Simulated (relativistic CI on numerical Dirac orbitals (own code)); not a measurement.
# Cm17+: sensitivity of the levels to the model

Base calculation: Dirac-Coulomb-Breit CI, orbitals from a KLI potential per configuration, model QED (radiative potential, 1s self-energy scaled to tabulated hydrogen-like ionisation energies), unscaled Slater integrals.

Configurations in the expansion (outside the closed core [Xe] 4f14): 5d¹⁰6s, 5d¹⁰6p, 5d¹⁰5f, 5d¹⁰6d, 5d⁹6s5f, 5d¹⁰6f, 5d⁹6s², 5d¹⁰6g, 5d¹⁰7s, 5d¹⁰5g, 5d⁹6s5g. Double excitations out of closed p, d and f shells are left out; levels of such configurations are missing from the list, as are those of other unlisted configurations, and high levels can miss mixing partners.

Variants: (1) valence Slater integrals scaled by 0.9; (2) QED terms removed; (3) one mean potential for all configurations. Shifts of the energy above 5d¹⁰6s ²S1/2, in cm⁻¹, for the lowest level and the first level of each name with at least 55 % of one term (blank where a level changes its place among those of its configuration and J or its character, or is not in the variant):

```csv
Level,Base,Δ(1),Δ(2),Δ(3)
5d¹⁰6s ²S1/2,0,0,0,0
5d¹⁰5f ²F°5/2,207486,+35,+2519,+1110
5d¹⁰5f ²F°7/2,224084,+39,+2452,+1045
5d¹⁰6p ²P°1/2,225112,+1173,+1930,+8
5d¹⁰6p ²P°3/2,416450,+1049,+1889,+266
5d¹⁰6d ²D3/2,764940,+103,+2320,+522
5d¹⁰6d ²D5/2,796567,+255,+2086,+615
5d⁹6s² ²D5/2,832817,-138,-2372,+1156
5d⁹6s² ²D3/2,930275,-61,-2748,+1664
5d⁹6s5f ⁴P°1/2,973614,+5171,+39,-354
5d⁹6s5f ⁴P°3/2,984166,+4515,+25,-353
5d⁹6s5f ²P°1/2,997598,+2805,+37,-346
5d⁹6s5f ⁴H°11/2,1006961,+2009,+31,-435
5d⁹6s5f ⁴H°13/2,1011787,+2878,-27,-339
5d⁹6s5f ²H°11/2,1029674,+914,-19,-323
5d⁹6s5f ⁴G°11/2,1042719,-197,-27,-432
5d⁹6s5f ²G°9/2,1056307,-1513,-27,-404
5d¹⁰7s ²S1/2,1061045,0,+1207,+1139
5d⁹6s5f ⁴D°1/2,1063978,+1060,-84,-307
5d⁹6s5f ⁴H°7/2,1100083,+1877,-163,-200
5d¹⁰5g ²G9/2,1118651,+35,+2270,-674
5d¹⁰5g ²G7/2,1119437,+34,+2279,-690
```

At this charge transitions that keep the count of f electrons are usually good to a few per cent. Levels that differ in their count of f electrons can be misplaced by several ten thousand cm⁻¹, since the correlation energy of f electrons is missing or only estimated; rates across such gaps can be off by orders of magnitude.

Ionisation energy from one configuration of each of the two ions, the ground ones as tabulated or assumed: base 331.91 eV; QED terms removed 332.188 eV. The NIST ASD value (theoretical) is 332 ± 3 eV.

LS names give the leading component of a level, which can be under half, so a name can repeat, a term be missing and a line seem to break the LS rules.

Run times: 4 timed runs behind this needed 0.29 to 0.88 s of wall time each, on one thread of Arm Neoverse V2. The hosts were shared, so the times are rough.
